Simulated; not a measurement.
Ga(THF)Et3 (C₁₀H₂₃GaO). Charge 0, multiplicity 3. Geometry PBE-D4/def2-SVP, that of the neutral singlet; atoms count from 1.

Cartesian coordinates in Å:
```
Ga 0.773 -0.511 0.358
O -1.352 -0.216 -0.169
C -1.715 0.299 -1.472
C -2.361 1.684 -1.231
C -2.382 1.833 0.309
C -2.232 0.394 0.796
H -2.425 -0.412 -1.947
H -0.790 0.329 -2.079
H -1.781 2.497 -1.708
H -3.384 1.714 -1.655
H -1.518 2.434 0.655
H -3.307 2.314 0.683
H -1.759 0.282 1.790
H -3.204 -0.152 0.796
C 1.289 1.420 0.628
C 2.774 1.584 0.987
H 0.659 1.862 1.432
H 1.059 1.996 -0.297
H 3.072 2.645 1.138
H 3.035 1.045 1.923
H 3.439 1.178 0.195
C 1.363 -1.408 -1.347
C 1.998 -0.490 -2.398
H 0.494 -1.957 -1.775
H 2.081 -2.208 -1.057
H 2.316 -1.030 -3.317
H 1.307 0.316 -2.730
H 2.897 0.029 -2.003
C 0.440 -1.672 1.963
C -0.380 -2.934 1.666
H -0.031 -1.079 2.780
H 1.441 -1.954 2.361
H -0.520 -3.586 2.557
H -1.395 -2.687 1.286
H 0.100 -3.557 0.882
```

At PBE0-D4/def2-SVP a singlet of charge 0 lies 5.84 eV below the triplet at the same geometry.

Problem. Estimate the Mulliken populations of the heavy atoms from the PBE0/def2-SVP orbitals of the program.

Solution. 
```
atom  charge (e)  spin (α − β)
 Ga1        0.00          0.97
  O2       -0.43         -0.01
  C3        0.17          0.03
  C4       -0.12          0.00
  C5       -0.09         -0.01
  C6        0.13          0.03
 C15       -0.18          0.51
 C16        0.03         -0.09
 C22       -0.26          0.15
 C23       -0.07         -0.02
 C29       -0.25          0.06
 C30       -0.08          0.01
```
Mulliken values and Mayer orders depend strongly on the basis.

Problem. Where does the spin sit?

Solution. Summed by element: Ga 0.97, O -0.01, C 0.67, H 0.37, of 2 unpaired in all. Largest on single atoms: Ga1 0.97, C15 0.51, C22 0.15.

Problem. And the Mayer bond orders between bonded heavy atoms (over 0.3)?

Solution. Ga1–C15 0.64 (2.02 Å); Ga1–C22 0.83 (2.01 Å); Ga1–C29 0.84 (2.01 Å); O2–C3 0.88 (1.45 Å); O2–C6 0.87 (1.44 Å); C3–C4 1.07 (1.55 Å); C4–C5 1.08 (1.55 Å); C5–C6 1.08 (1.53 Å); C15–C16 1.09 (1.54 Å); C22–C23 1.10 (1.53 Å); C29–C30 1.06 (1.53 Å).
